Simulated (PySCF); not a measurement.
NICS in rings of unrelated molecules.

Definitions: NICS(0) = −σiso at the ring centroid; NICS(1) = −σiso and NICS(1)zz = −σzz at ±1 Å along the ring normal z. Level: GIAO PBE0/pcSseg-1 (PySCF, non-relativistic, gas phase) on the GFN2-xTB geometries, one conformer each. Atom numbers follow the mapped SMILES.

Question: Order these rings by mean NICS(1)zz, lowest (most negative) first (ppm).
A. ring C3–C5–C6 in `[O:1]=[CH:2][C:3]1([SiH3:4])[CH:5]=[CH:6]1`
B. ring C2–C3–S4–C5–S6 in `[F:1][c:2]1[cH:3][s:4][cH+:5][s:6]1` (charge +1)
C. ring C5–C6–C7–C8–C9–C10 in `[CH3:1][S:2](=[O:3])(=[O:4])[c:5]1[cH:6][cH:7][cH:8][cH:9][cH:10]1`
D. ring C3–C4–N5–N6–N7 in `[CH3:1][O:2][c:3]1[cH:4][n-:5][n:6][n:7]1` (charge -1)
E. ring C4–O5–C6 in `[CH3:1][CH2:2][CH2:3][C@@H:4]1[O:5][C@H:6]1[F:7]`
F. ring C4–N5–C6–S7–N8 in `[Cl:1][CH2:2][CH2:3][c:4]1[n:5][cH:6][s:7][n:8]1`
G. ring C2–C3–C4–C5–C6 in `[CH2:1]=[C:2]1[CH2:3][CH2:4][CH2:5][C@H:6]1[SiH3:7]`

Answer: D (-34.0), F (-31.8), C (-29.3), B (-24.7), E (-18.0), A (-15.4), G (-4.3).

| SMILES | ring | NICS(0) | NICS(1) | NICS(1)zz | HOMA | rms pucker (Å) | ring atoms with four or more neighbours |
| --- | --- | --- | --- | --- | --- | --- | --- |
| COc1c[n-]nn1 | 5-membered ring with 3 N; formal bonds all aromatic | -11.9 | -13.3 | -34.0 | 0.99 | 0.00 | 0 |
| ClCCc1ncsn1 | 5-membered ring with 2 N and S; formal bonds all aromatic | -13.7 | -12.8 | -31.8 | – | 0.00 | 0 |
| CS(=O)(=O)c1ccccc1 | 6-membered carbocycle; formal bonds all aromatic | -9.4 | -11.8 | -29.3 | 0.99 | 0.00 | 0 |
| Fc1cs[cH+]s1 | 5-membered ring with 2 S; formal bonds all aromatic | -13.1 | -11.3 | -24.7 | 0.83 | 0.00 | 0 |
| CCC[C@@H]1O[C@H]1F | 3-membered ring with O; formal bonds all single | -43.1 | -6.2 | -18.0 | – | 0.00 | 2 |
| O=CC1([SiH3])C=C1 | 3-membered carbocycle; formal bonds 1 double, 2 single | -29.8 | -6.1 | -15.4 | – | 0.00 | 1 |
| C=C1CCC[C@H]1[SiH3] | 5-membered carbocycle; formal bonds all single | -3.3 | -3.4 | -4.3 | – | 0.17 | 4 |

NICS(0) gives another order. The isotropic NICS(1) gives the same order. HOMA uses Krygowski's 1993 parameters; it is left out where a ring has a four-coordinate atom, a triple bond, no multiple bond or a kind of bond without parameters. NICS(1) and NICS(1)zz are means over the two faces.

Timing: 7 timed runs behind this (PBE0/pcSseg-1 NMR shielding; inputs of 8 to 19 atoms) took 11 to 48 s of wall time each (median 20 s), on one thread of various Arm Neoverse and Intel Xeon processors (where recorded). Some hosts were shared with other jobs, which can slow a run.
